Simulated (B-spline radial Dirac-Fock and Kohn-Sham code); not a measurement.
Level of theory: Dirac-Fock (average of configuration) total-energy differences with a finite nucleus, the Breit interaction including its frequency dependence, and self-energy and vacuum-polarisation corrections; an atomic code on a B-spline grid. Electron correlation is not included.

**Question.** Identify the element and charge state from the binding energies below (tabulated ground configuration; the least bound level is included).

| level | binding energy (eV) |
| --- | --- |
| K | 101066.6 |
| L2 | 20000.7 |
| M2 | 6720.6 |
| M3 | 6075.5 |
| M4 | 5579.1 |
| N1 | 3304.5 |
| N3 | 2944.0 |

**Answer.** Rn⁵⁰⁺: Z = 86 with 36 electrons, [Ar] 3d10 4s2 4p6. The hydrogen-like estimate √(E/Ry) = 86.2 for the K level lies 0.2 above Z (screening lowers it, relativity raises it); the outermost level, at 2944.0 eV, points to the charge.

**Question.** Identify the element and charge state from the binding energies below (tabulated ground configuration; the least bound level is included).

| level | binding energy (eV) |
| --- | --- |
| 1s | 171456.9 |
| 2s | 39337.8 |
| 2p1/2 | 38356.5 |
| 2p3/2 | 30414.3 |
| 3p1/2 | 14285.8 |
| 3p3/2 | 12240.7 |
| 3d | 11450.5 |

**Answer.** Sg⁸¹⁺: Z = 106 with 25 electrons, [Ar] 3d7. The hydrogen-like estimate √(E/Ry) = 112.3 for the K level lies 6.3 above Z (screening lowers it, relativity raises it); the outermost level, at 11450.5 eV, points to the charge.

**Question.** Identify the element and charge state from the binding energies below (tabulated ground configuration; the least bound level is included).

| level | binding energy (eV) |
| --- | --- |
| 2s | 24192.9 |
| 2p3/2 | 18889.7 |
| 3s | 6518.8 |
| 3p1/2 | 6128.2 |
| 4s | 2000.1 |
| 4f7/2 | 820.6 |
| 5d | 457.6 |

**Answer.** Am¹⁸⁺: Z = 95 with 77 electrons, [Xe] 4f14 5d9.

**Question.** An atom or ion in its tabulated ground configuration has these computed binding energies (the last is its least bound level). Which is it?

```tsv
level	binding energy (eV)
2p3/2	20990.6
3p1/2	6911.1
3d5/2	4620.1
4s	2084.0
4p1/2	1884.5
4d5/2	1129.7
5f	116.2
```

**Answer.** Fm⁷⁺: Z = 100 with 93 electrons, [Rn] 5f7.

**Question.** An atom or ion in its tabulated ground configuration has these computed binding energies (the last is its least bound level). Which is it?

```
level  binding energy (eV)
   L1              21461.2
   L2              20660.7
   M3               4522.8
   N2               1564.8
   N4               1085.9
   O3                504.9
 O4,5                399.4
```

**Answer.** Pa¹⁷⁺: Z = 91 with 74 electrons, [Xe] 4f14 5d6.
